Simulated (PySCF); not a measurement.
Computed data sheet: `C=C[C@@H]1OC[C@]12CO[C@H]2OCC(=O)O`

C9H12O5.
Atom-mapped SMILES: `[CH2:1]=[CH:2][C@@H:3]1[O:4][CH2:5][C@:6]12[CH2:7][O:8][C@H:9]2[O:10][CH2:11][C:12](=[O:13])[OH:14]` (hydrogens: H15, H16 on C1; H17 on C2; H18 on C3; H19, H20 on C5; H21, H22 on C7; H23 on C9; H24, H25 on C11; H26 on O14)

Geometry (PBE0-D3(BJ)/def2-SVP, Å), atoms numbered from 1 in this order:
```
atom  x, y, z in Å
C1    -4.0463    0.1484    0.3809
C2    -3.0064   -0.6435    0.1182
C3    -1.9015   -0.2968   -0.8187
O4    -1.4976   -1.3912   -1.6425
C5    -0.1599   -1.3528   -1.1370
C6    -0.4860   -0.1867   -0.2176
C7    -0.1815   -0.1474    1.2762
O8     0.5783    1.0628    1.1269
C9     0.3093    1.1229   -0.2546
O10    1.4473    1.1158   -1.0644
C11    2.6796    1.2188   -0.4342
C12    3.0942   -0.0459    0.2855
O13    2.5245   -1.1036    0.2394
O14    4.2179    0.1510    0.9785
H15   -4.1653    1.1147   -0.1207
H16   -4.8180   -0.1353    1.1011
H17   -2.9079   -1.6150    0.6181
H18   -2.1760    0.5917   -1.4205
H19    0.1298   -2.2846   -0.6244
H20    0.5905   -1.1203   -1.9088
H21   -1.0577    0.0049    1.9274
H22    0.4385   -0.9763    1.6520
H23   -0.2850    2.0202   -0.5196
H24    2.7380    2.0537    0.2846
H25    3.4268    1.4130   -1.2201
H26    4.4442   -0.6945    1.3957
```

Some functional groups and rings: carboxylic acid, C=C double bond and ether.

From PBE0-D3(BJ)/def2-SVP geometry optimisation, gas phase (PySCF):

* Point group: C1
* Rotational constants A, B, C: 1.608, 0.408, 0.390 GHz

**CAM-B3LYP/def2-SVPD ground state and vertical TDDFT (core frozen in the response) (PySCF)**

* Dipole moment: 2.57 D
* HOMO energy: -8.69 eV
* LUMO energy: 0.83 eV
* HOMO–LUMO gap: 9.52 eV
* Lowest singlet excitation: 6.02 eV (206 nm, f = 0.001)
* Strongest line among the 10 lowest singlet transitions: S4 at 7.16 eV (173 nm, f = 0.267)
* Lowest triplet excitation (Tamm–Dancoff): 4.30 eV
* Static isotropic polarisability: 119.2 au
* Electronic spatial extent ⟨r²⟩ about the centre of nuclear charge: 2971 bohr²

From PBE0/pcSseg-1 ground state and GIAO shieldings, non-relativistic (PySCF):

- Lowest Hirshfeld atomic charge: -0.24 e on O13
- Highest Hirshfeld atomic charge: +0.21 e on C12
- 13C chemical shifts (computed TMS as zero) by class: 177.3 (C12), 149.0 (C2), 125.3 (C1), 108.3 (C9), 88.2 (C3), 74.6 (C7), 73.9 (C5), 60.6 (C11), 50.2 (C6) ppm
- 1H chemical shifts (computed TMS as zero) by class: 6.17 (H17), 5.63 (H26), 5.51 (H15), 5.51 (H16), 5.46 (H23), 5.20 (H20), 4.65 (H18), 4.54 (H19), 4.46 (H21), 4.28 (H24), 4.22 (H22), 4.13 (H25) ppm
- Isotropic shieldings of nuclei other than C and H, by class: -83 (O13), 134 (O14), 274 (O10), 275 (O8), 299 (O4) ppm
- Mayer bond orders between heavy atoms: C1–C2 1.94, C2–C3 1.01, C3–O4 0.91, O4–C5 0.92, C5–C6 1.00, C6–C7 1.01, C7–O8 0.89, O8–C9 0.97, C9–O10 0.94, O10–C11 0.95, C11–C12 0.93, C12–O13 1.93, C12–O14 1.14, C6–C3 0.94, C9–C6 0.93

From B3LYP/pcJ-1 indirect spin-spin coupling, non-relativistic, gas phase; spin–dipole term left out (PySCF):

- Largest of the computed one-bond spin–spin couplings (means over like bonds): 13C–1H +179.4 (C9–H23), 13C–1H +169.8 (C1–H16), 13C–1H +164.6 (C1–H15), 13C–1H +162.6 (C2–H17), 13C–1H +161.7 (C5–H20), 13C–1H +160.3 (C7–H22), 13C–1H +159.1 (C5–H19), 13C–1H +156.0 (C7–H21) Hz

Monoisotopic mass from the formula: 200.0685 u.

S1 lies 3.50 eV below the HOMO–LUMO gap. With B = h/(8π²I), that is 505.379 GHz u Å² over I, the principal moments of inertia are 314.3, 1238.5 and 1296.9 u Å² (most abundant isotopes); the inertial defect Ic − Ia − Ib is -255.9 u Å² (zero for a rigid planar frame, negative otherwise). The polarisability is 17.66 Å³ as a volume (1 au = 0.148185 Å³), or 1.12 au for each of the 106 electrons. The vertical singlet–triplet gap S1 − T1 is 1.72 eV (TDDFT singlet less Tamm–Dancoff triplet). The principal polarisabilities are 101.0, 109.1 and 147.4 au; their mean is the isotropic value. The dipole matches unit charges of opposite sign 0.54 Å apart (1 e·Å = 4.8032 D).

One conformer stands for the species.

Wall time of the runs with 26 atoms in the input: PBE0/pcSseg-1 NMR shielding, 58 s; TDDFT CAM-B3LYP/def2-SVPD, 3 min; B3LYP/pcJ-1 indirect spin-spin coupling, 3.1 min; PBE0-D3(BJ)/def2-SVP geometry optimisation, 4.3 min. They ran on 2 threads of Intel Xeon at 2.6 GHz. This isn't a like-for-like benchmark. The hosts were shared, so the times are rough.
